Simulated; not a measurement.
`BC[SiH2]CC`, charge 0, multiplicity 1.

Problem. Give a relaxed structure at PBE0-D4/def2-TZVP (the Gaussian-basis code of the program). (Estimate.)

Solution. The calculation gave: 
Cartesian coordinates in Å:
```
B -2.019 0.273 0.838
C -1.458 -0.911 0.052
Si -0.231 -0.189 -1.211
C 1.141 0.785 -0.384
C 1.884 0.006 0.698
H -2.977 0.874 0.442
H -1.465 0.673 1.824
H -0.860 -1.619 0.635
H -2.185 -1.445 -0.568
H 0.348 -1.340 -1.960
H -0.961 0.673 -2.180
H 1.836 1.110 -1.167
H 0.712 1.702 0.036
H 1.216 -0.272 1.517
H 2.699 0.594 1.128
H 2.319 -0.915 0.300
```
This is one stationary point; other conformers may exist.

Wall time of a run on this molecule (16 atoms): PBE0-D4/def2-TZVP relaxation, 67 s. It ran on 4 threads of Arm Neoverse V1. The host was shared, and the program was a development build.
